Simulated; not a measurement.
Harmonic frequencies (cm⁻¹) at PBE0-D4/def2-TZVP from the program: 62, 69, 132, 158, 198, 249, 331, 484, 566, 709, 722, 789, 818, 894, 976, 991, 1350, 1465, 1476, 2260, 2702, 3075, 3171, 3174.

Each molecule was computed in one conformer, which needn't be the lowest.

Q: Which molecule is it?
A. `N=C1CC1F`
B. `N=CN=CF`
C. `C=NCO`
D. `CS[SiH](F)S`

A: D.

Wall times of runs on species here: PBE0-D4/def2-TZVP vibrational analysis (4 runs), 96 s to 2.7 min each. They ran on 2 to 4 threads of Arm Neoverse V1 or Arm Neoverse V2. Shared hosts; development build.
